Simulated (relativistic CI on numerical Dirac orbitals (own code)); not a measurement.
## Ds⁵⁷⁺: q coefficients and field-shift factors

Calculated at this level of theory: Dirac-Coulomb-Breit CI, orbitals from a KLI potential per configuration, derivatives by finite differences, unscaled Slater integrals, QED left out (own radial code, finite nucleus).

Configuration list (outside the closed core [Kr] 4d10): 4f7.

With x = (α/α₀)² − 1 an excitation energy changes as ω = ω₀ + qx; K = 2q/ω₀ is the relative enhancement. Terms are leading LS components, so labels can repeat. The field-shift factor is F = δν/δ⟨r²⟩ for the transition from the lowest level.

Lowest level 4f7 4D°_7/2.

```
       Level  ω₀ (cm⁻¹)  q (cm⁻¹)  F (GHz/fm²)
 4f7 6P°_7/2     229937    283000         91.1
 4f7 4H°_9/2     291789    268100         91.5
 4f7 4F°_5/2     294101    275300         93.2
4f7 4K°_17/2     304927    257500         90.9
4f7 2H°_11/2     332305    269600           95
 4f7 2F°_7/2     335001    279000         97.3
4f7 2I°_13/2     339042    265100         94.6
 4f7 4S°_3/2     355720    294700          103
 4f7 2G°_9/2     356017    270800         96.6
4f7 4I°_15/2     367515    271100         98.3
4f7 4H°_11/2     392823    276100          101
 4f7 4D°_5/2     400431    286800          104
4f7 4H°_13/2     411399    272600          101
```

At this charge energies of transitions that change n are usually good to better than 1 %, and those within a shell (Δn = 0) to a few per cent.

Task: Which transition from the lowest level has the largest |K|?

Result: 4f7 6P°_7/2 at 229937 cm⁻¹, K = 2.46.
